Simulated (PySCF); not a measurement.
Species: Cu(IH)Ph, C9H9CuN2 (singlet state).
Structure used (PBE0-D3(BJ)/def2-SVP), in Å, numbered top down from 1:
```xyz
21
C9H9CuN2 angstrom
Cu    -0.0012   -0.0157    0.4422
C     -0.0006   -0.0309    2.3624
N      0.0876   -1.0866    3.2029
C      0.0491   -0.7199    4.5304
C     -0.0660    0.6342    4.5374
N     -0.0936    1.0157    3.2138
H      0.1702   -2.0364    2.8644
H      0.1076   -1.4325    5.3479
H     -0.1298    1.3376    5.3621
H     -0.1739    1.9692    2.8849
C     -0.0063    0.0089   -1.4736
C     -1.1938   -0.1106   -2.2245
C     -1.2086   -0.0904   -3.6208
C     -0.0166    0.0527   -4.3299
C      1.1803    0.1741   -3.6251
C      1.1759    0.1517   -2.2287
H     -2.1538   -0.2247   -1.7078
H     -2.1563   -0.1865   -4.1603
H     -0.0205    0.0697   -5.4235
H      2.1241    0.2866   -4.1681
H      2.1396    0.2497   -1.7157
```

Level of theory: TDDFT CAM-B3LYP/def2-SVPD, vertical, gas phase, core orbitals frozen in the response in PySCF.

Ground-to-excited transition dipoles (e·a0, same axes as the geometry; the sign carries no meaning), for the states with f of 0.002 or more among the lowest 11:

```
state  E (hartree)      μx      μy      μz
   S1       0.1520  -0.443  -0.036   0.002
   S3       0.1735  -0.065   0.700   0.006
   S6       0.1863   0.028  -0.283  -0.005
   S7       0.1905  -0.003   0.018  -0.902
   S9       0.1981   0.006  -0.017   1.918
  S10       0.1988  -0.108  -0.063   0.069
  S11       0.1990   0.052  -0.254  -0.004
```

(1) What oscillator strength does each state have?

(2) Which bond between heavy atoms lies closest to the direction of the S9 transition dipole?

(3) What angle do the transition dipoles of S1 and S9 make?

(4) What peak molar absorption coefficient would the strongest computed level give as a lone Gaussian band 0.4 eV wide at half height?

Results:

(1) f = (2/3) ΔE |μ|² with ΔE in hartree (27.2114 eV).

```csv
state,|μ|² (au),|μ| (D),f
S1,0.197,1.13,0.020
S3,0.495,1.79,0.057
S6,0.081,0.72,0.010
S7,0.815,2.29,0.103
S9,3.679,4.88,0.486
S10,0.020,0.36,0.003
S11,0.067,0.66,0.009
```

(2) Cu1–C2, Cu1–C11, C12–C13 and C15–C16, at 0° from it; next C5–N6 and N3–C4 at 16°.

(3) |cos θ| = |μa·μb| / (|μa| |μb|) = 0.00, so θ ≈ 90° (taken between 0 and 90°, since the signs are arbitrary).

(4) ε(max) = 2.175×10⁸ f / FWHM, with the width in cm⁻¹. S9: 2.175×10⁸ × 0.4859 / 3226 ≈ 33000 L mol⁻¹ cm⁻¹.

Cost: the TDDFT CAM-B3LYP/def2-SVPD run behind this (21 atoms in its input) took 8.5 min of wall time on one thread of Intel Xeon at 2.5 GHz, with a peak memory of 2 GiB. The host was shared with other jobs.
